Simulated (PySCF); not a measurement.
**Computed properties of C3H6N2Si, SMILES C1=NCN=C[SiH2]1**

C3H6N2Si, SMILES C1=NCN=C[SiH2]1. Geometry: B3LYP-D3(BJ)/def2-SVP. This is a generated structure with no PubChem entry under its InChIKey; it may be hypothetical. The values are those of a single conformer. All values are computed for the isolated molecule unless a solvent is named; none is compared with measurement here.

**Structure.** The optimised structure has C2v symmetry. All 30 harmonic modes at B3LYP-D3(BJ)/def2-SVP (PySCF) are real, so it is a minimum. With heavy atoms numbered as in [CH:1]1=[N:2][CH2:3][N:4]=[CH:5][SiH2:6]1, the shortest bond between them is C1–N2 at 1.276 Å and the longest C1–Si6 at 1.893 Å.

**Vibrations.** The strongest infrared lines (harmonic, unscaled, degenerate partners summed) lie at 2214 cm⁻¹ (107 km/mol, H 96 %), 2217 cm⁻¹ (103 km/mol, H 98 %), 959 cm⁻¹ (88 km/mol, H 94 %). The softest mode is at 66 cm⁻¹ and the zero-point energy is 54.6 kcal/mol.

**Electronic structure.** M06-2X/def2-TZVP (PySCF) places the frontier levels at -7.63 and -0.02 eV, a gap of 7.61 eV, and gives a dipole moment of 1.69 D and a mean polarisability of 71.9 bohr³. PBE/def2-TZVP (PySCF) at the same geometry gives -5.07 and -2.16 eV, so its gap is 4.70 eV narrower. An orbital gap is neither the optical nor the fundamental gap.

**Excitations.** TDDFT-PBE0/def2-SVPD (PySCF) has S1 at 3.61 eV (344 nm, f = 0.000, dark); the most intense of the 10 singlets computed lies at 6.63 eV (f = 0.17). T1 (TDA) is at 2.97 eV. TDDFT-PBE/def2-SVPD (PySCF) puts S1 at 3.04 eV. With PBE0 no vertical singlet excitation falls in the visible range (under 3.1 eV); with PBE, S1 lies just inside it.

**NMR.** GIAO shifts at KT2/pcSseg-1 (PySCF) (non-relativistic, atoms alike by connectivity averaged): ¹³C from 81.2 to 162.5 ppm against TMS; ¹H from 4.1 to 9.3 ppm against TMS.

**Solvation.** SMD-ωB97X/def2-SVP (PySCF) gives -5.9 kcal/mol in water, -4.3 kcal/mol in 1-octanol, -5.1 kcal/mol in ethanol (1 M in both phases, gas-phase geometry); of these solvents water holds the molecule best.
